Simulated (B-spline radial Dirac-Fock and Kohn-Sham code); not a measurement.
# EELS cross sections of the No M1 edge

System: atomic nobelium, configuration [Rn] 5f14 7s2. Calculated with a radial finite-basis atomic code, using the first Born approximation with generalised oscillator strengths from a Dirac-Hartree-Slater potential (longitudinal and transverse terms; continuum final states only, so no white lines or fine structure). The edge is taken at 7650.2 eV (orbital energy of the model).

Input of the calculation (task.json; shells as n, l, electrons):

```json
{"items": [{
  "Z": 102,
  "q": 0,
  "cfg": [[1, 0, 2], [2, 0, 2], [2, 1, 6], [3, 0, 2], [3, 1, 6], [3, 2, 10], [4, 0, 2], [4, 1, 6], [4, 2, 10], [4, 3, 14], [5, 0, 2], [5, 1, 6], [5, 2, 10], [5, 3, 14], [6, 0, 2], [6, 1, 6], [7, 0, 2]],
  "A": 259,
  "rrms": 5.8989,
  "do": "eels",
  "beams": [[60, 20], [80, 10], [80, 50], [80, 100], [100, 5], [100, 10], [120, 5], [200, 5], [200, 20], [300, 5], [300, 10], [300, 20], [300, 50], [300, 100]]
}]}
```

Command: `python xray2_run.py task.json out`

Edge shape dσ/dE in barn per eV:

```tsv
E − edge (eV)	60 kV, 20 mrad	100 kV, 5 mrad	200 kV, 20 mrad
1	0.00117	0.000126	0.00358
3	0.00108	0.000119	0.00341
6	0.00103	0.000115	0.00330
10	0.000997	0.000112	0.00323
15	0.000982	0.000110	0.00318
20	0.000976	0.000109	0.00315
30	0.000972	0.000109	0.00314
40	0.000969	0.000108	0.00313
50	0.000965	0.000108	0.00313
65	0.000957	0.000107	0.00310
80	0.000948	0.000106	0.00308
100	0.000937	0.000105	0.00304
125	0.000925	0.000104	0.00301
150	0.000913	0.000102	0.00297
200	0.000888	9.93e-05	0.00290
250	0.000865	9.67e-05	0.00283
300	0.000842	9.42e-05	0.00276
```

For the first setting the maximum lies 1 eV above the edge. The intensity 300 eV above the edge is 72 % of the maximum.
